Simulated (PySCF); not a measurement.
## Spin states and ions at one geometry of [Ra(mal)]+

PySCF 2.14.0, RKS BP86, Ra CRENBL with ECP78, O def2-SVP, C def2-SVP, H def2-SVP; non-relativistic Hamiltonian with scalar-relativistic core potentials where named; density fitting; no spin-orbit coupling; singlets restricted, open shells unrestricted. The geometry is relaxed for charge +1, singlet, vacuum:

```xyz
9

Ra    0.0000    0.0000   -0.4174
O     1.4649    0.0000    1.6044
O    -1.4649    0.0000    1.6044
C     1.2545    0.0000    2.8727
C    -1.2545    0.0000    2.8727
C     0.0000    0.0000    3.5206
H     2.1612    0.0000    3.5232
H    -2.1612    0.0000    3.5232
H     0.0000    0.0000    4.6208
```

Energies count from the relaxed state; an electron taken off or put on is at rest in vacuum. Charges and spins are Mulliken's.

```
                     state  energy (eV)  spin squared  charge on Ra1 (e)  spin on Ra1 (e)  dipole about the centre of mass (D)
charge +1, singlet, vacuum         0.00          0.00               1.43             0.00                                 3.84
charge +2, doublet, vacuum        12.39          0.76               1.64             0.00                                 5.70
 charge 0, doublet, vacuum        -4.49          0.75               0.52             1.00                                 0.78
```

Question: What does the state charge +1, triplet, vacuum give?

Answer: energy (eV) 2.87, spin squared 2.00, charge on Ra1 (e) 1.39, spin on Ra1 (e) 0.09, dipole about the centre of mass (D) 2.85.

With an electron taken off (doublet) the charges change, summed by element, by Ra +0.21 e, O +0.23 e, C +0.26 e, H +0.30 e. The vertical ionisation energy is 12.39 eV, against −ε(HOMO) = 9.32 eV of the relaxed state. The level lies 3.1 eV too high, as is usual for semilocal functionals and global hybrids, which keep a self-interaction error.

With an electron put on (doublet) the charges change, summed by element, by Ra -0.91 e, O +0.05 e, C -0.02 e, H -0.13 e. The vertical electron affinity is 4.49 eV, against −ε(LUMO) = 6.13 eV of the relaxed state.

Open shells may have lower solutions than those found.

Run times: 5 timed runs behind this (inputs of 9 atoms) took 4.7 to 40 s of wall time each (median 5.5 s), on 2 threads of Arm Neoverse V2. The hosts were shared with other jobs, which can slow a run.
